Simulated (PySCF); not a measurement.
# Computed spin Hamiltonian

C7H10N (doublet state).
Structure used (GFN2-xTB), in Å, numbered top down from 1:
```xyz
18
C7H10N angstrom
C      2.5727    0.3480   -0.3799
N      1.9741   -0.5255    0.2848
C      0.6050   -0.4131    0.6762
C     -0.2648   -1.3690   -0.1638
C     -1.6893   -0.8419   -0.0100
C     -1.5227    0.6648    0.0788
C     -0.5596    1.3095   -0.8143
C     -0.0844    0.9443    0.5160
H      2.1409    1.2945   -0.7135
H      3.6017    0.1563   -0.6506
H      0.5679   -0.7157    1.7307
H     -0.1548   -2.4033    0.1546
H      0.0497   -1.2855   -1.2054
H     -2.3264   -1.1329   -0.8460
H     -2.1402   -1.2133    0.9129
H     -2.3777    1.2192    0.4552
H     -0.6013    2.2717   -1.2816
H      0.2005    1.6983    1.2440
```

The hyperfine couplings belong to this conformer and change with its torsions.

As a line formula: `C=N[C@@H]1CC[C@@H]2[CH][C@@H]21` [radical].

Method: UKS B3LYP, pcH-1 on C H N, non-relativistic, mean-field spin-orbit, GIAO in PySCF. Geometry: GFN2-xTB, one conformer, isolated molecule. A GFN2-xTB geometry isn't a minimum of the functional, and hyperfine couplings can be far from their values at a DFT geometry. The SCF solution wasn't tested for stability.

| Quantity | Value |
| --- | --- |
| g1, g2, g3 | 2.00216, 2.00302, 2.00329 |
| g_iso | 2.00282 |
| Form of g | rhombic: the two nearest values differ by 24 % of g3 − g1 |
| ⟨S²⟩ | 0.7530 (exact 0.7500) |
| α and β electrons | 30, 29 |

Hyperfine couplings atom by atom, in mT; T1 to T3 are the principal values of the dipolar part; ρ(0) is the spin density at the nucleus (MHz turned into mT with g_iso):

```tsv
atom	isotope	a_iso	T1	T2	T3	Mulliken spin population	ρ(0) (bohr⁻³)
C1	13C	-0.06	-0.04	0.00	0.04	0.00	-0.0016
N2	14N	0.00	-0.04	-0.03	0.08	0.02	0.0003
C3	13C	0.78	-0.18	-0.12	0.30	0.03	0.0194
C4	13C	0.06	-0.06	0.01	0.05	0.01	0.0015
C5	13C	1.05	-0.14	-0.09	0.24	0.02	0.0262
C6	13C	-0.55	-0.22	-0.07	0.29	-0.01	-0.0137
C7	13C	9.83	-2.55	-2.44	4.99	0.92	0.2451
C8	13C	-0.54	-0.23	-0.05	0.28	-0.01	-0.0134
H9	1H	0.23	-0.13	-0.11	0.24	0.00	0.0015
H10	1H	0.13	-0.04	-0.03	0.07	0.00	0.0008
H11	1H	-0.13	-0.10	-0.08	0.18	0.00	-0.0008
H12	1H	-0.04	-0.06	-0.05	0.11	0.00	-0.0003
H13	1H	0.18	-0.19	-0.11	0.30	0.00	0.0011
H14	1H	0.16	-0.11	-0.07	0.18	0.00	0.0010
H15	1H	-0.15	-0.10	-0.08	0.18	0.00	-0.0009
H16	1H	1.20	-0.22	-0.06	0.27	0.01	0.0075
H17	1H	-0.43	-1.14	-0.13	1.27	-0.02	-0.0027
H18	1H	1.36	-0.21	-0.06	0.27	0.02	0.0085
```

The largest Mulliken spin population is on C7 (+0.92). The angles at C7 add up to 322.1°, so it is pyramidal.

Axes: g3 points within 14° of the C7–H17 bond.

Under fast tumbling the dipolar parts average out, and these isotropic splittings remain (the largest six): 1 × 1H (H18, I = 1/2, 2 lines) with 1.36 mT, 1 × 1H (H16, I = 1/2, 2 lines) with 1.20 mT, 1 × 1H (H17, I = 1/2, 2 lines) with 0.43 mT, 1 × 1H (H9, I = 1/2, 2 lines) with 0.23 mT, 1 × 1H (H13, I = 1/2, 2 lines) with 0.18 mT and 1 × 1H (H14, I = 1/2, 2 lines) with 0.16 mT.

The 13C coupling of C7 (275.6 MHz) shows only in satellite lines or after enrichment, since that isotope makes up about 1.07 % of natural carbon.

β density exceeds α density at some nuclei, such as C6 (-0.0137), C8 (-0.0134) and H17 (-0.0027), spin density in bohr⁻³. In a single determinant that takes different orbitals for the two spins, that is spin polarisation.

The run took 74 s (grids of density and orbitals included) on an Arm Neoverse V2 with one thread, shared host, and the process peaked at 0.97 GiB of memory.
